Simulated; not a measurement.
Problem. The radium ion Ra30+, 58 electrons, occupied as [Kr] 4d10 4f12 (the NIST ground configuration). All-electron calculation, non-relativistic Kohn-Sham, TPSS, spin-polarised, spherical densities, point nucleus; open shells are filled with parallel spins first (spin-orbit coupling, left out, can overturn this in heavy ions); meta-GGA in the generalised Kohn-Sham scheme; relativity is left out, which matters for an element this heavy. Program: a radial shooting solver on a logarithmic mesh with Libxc functionals. Some entries of the table are withheld. Estimate them.

orbital  occ.  eigenvalue (hartree)  <r^2> (bohr^2)  <1/r> (bohr^-1)
1s down     1             -3399.831       0.0003945            87.46
1s up       1             -3399.830       0.0003945            87.46
2s up       1             -610.3130        0.006078            20.70
2s down     1             -610.3098        0.006078            20.70
2p up       3             -590.4899        0.004470            20.74
2p down     3             -590.4879        0.004470            20.74
3s up       1             -174.7856         0.03676            8.131
3s down     1             -174.6820         0.03674            8.135
3p up       3             -165.2319         0.03362            8.089
3p down     3             -165.1381         0.03360            8.093
3d up       5             -147.4870         0.02555            8.032
3d down     5             -147.4193         0.02552            8.035
4s up       1             -65.00212          0.1619            3.721
4s down     1             -64.88773          0.1621            3.718
4p up       3             -60.63686          0.1622              (1)
4p down     3             -60.52052          0.1624              (2)
4d up       5             -52.57822          0.1599            3.510
4d down     5             -52.45534          0.1602            3.506
4f up       7             -41.60965             (3)            3.294
4f down     5             -41.46736             (4)            3.291

Solution. 
(1) 4p up <1/r> (bohr^-1): 3.649
(2) 4p down <1/r> (bohr^-1): 3.645
(3) 4f up <r^2> (bohr^2): 0.1463
(4) 4f down <r^2> (bohr^2): 0.1468

The calculation behind this took 0.19 s of wall time on one thread (processor not recorded).
